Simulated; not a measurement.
Rn53+, configuration [Ar] 3d10 4s2 4p3 (the NIST ground configuration). All-electron calculation, Dirac Kohn-Sham, BLYP, spin-unpolarised, spherical densities, finite nucleus; open shells fill j = l - 1/2 first; Fermi nuclear charge, rms radius 5.6915 fm. Program: a radial shooting solver on a logarithmic mesh with Libxc functionals.

Spin-orbit splittings of the eigenvalues, e(l+1/2) - e(l-1/2), with zeta = 2 splitting/(2l+1) and mean radii in bohr:

| shell | occ. | splitting (eV) | zeta (eV) | <r> j=l-1/2 | <r> j=l+1/2 |
|---|---|---|---|---|---|
| 2p | 6 | 2760 | 1840 | 0.05094 | 0.06032 |
| 3p | 6 | 648.6 | 432.4 | 0.1506 | 0.1665 |
| 3d | 10 | 137.8 | 55.14 | 0.1437 | 0.1485 |
| 4p | 3 | 220.1 | 146.8 | 0.3134 | 0.3361 |

Run time: the run behind this took 0.07 s of wall time on one thread (processor not recorded).
